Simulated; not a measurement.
Kinetic energies: the exact non-interacting value of the Kohn-Sham orbitals and orbital-free approximations, as 100 (|E| - |E exact|)/|E exact|, negative where the magnitude is too small. Species: Ar [Ar]; Kr25+ [Ne] 3s1; Lr+ [Rn] 5f14 7s2. All-electron calculation, non-relativistic Kohn-Sham, r2SCAN, spin-polarised, spherical densities, point nucleus; meta-GGA in the generalised Kohn-Sham scheme. Program: a radial shooting solver on a logarithmic mesh with Libxc functionals. Every spin shell is full or empty, so the densities are truly spherical. Functionals are evaluated on that one density, not self-consistently.

| functional | Ar | Kr25+ | Lr+ |
|---|---|---|---|
| exact (hartree) | 526.921 | 2335.45 | 33557.3 |
| Thomas-Fermi | -7.02 | -6.44 | -4.24 |
| von Weizsacker | -41.53 | -43.89 | -67.49 |
| TF + vW | +51.45 | +49.67 | +28.28 |
| TF + vW/5 | +4.67 | +4.78 | +2.26 |
| LC94 | +0.19 | +0.47 | +0.05 |
| APBEK | +0.31 | +0.55 | +0.06 |
| revAPBEK | +0.65 | +0.87 | +0.18 |
| Perdew 92 | -0.51 | -0.19 | -0.62 |
| Thakkar | -0.07 | +0.13 | -0.83 |
| Pearson | -1.40 | -1.08 | -0.75 |
| LKT | +29.18 | +28.34 | +14.49 |

Time and hardware: 3 timed runs behind this took 0.07 to 0.23 s of wall time each, on one thread (processor not recorded).
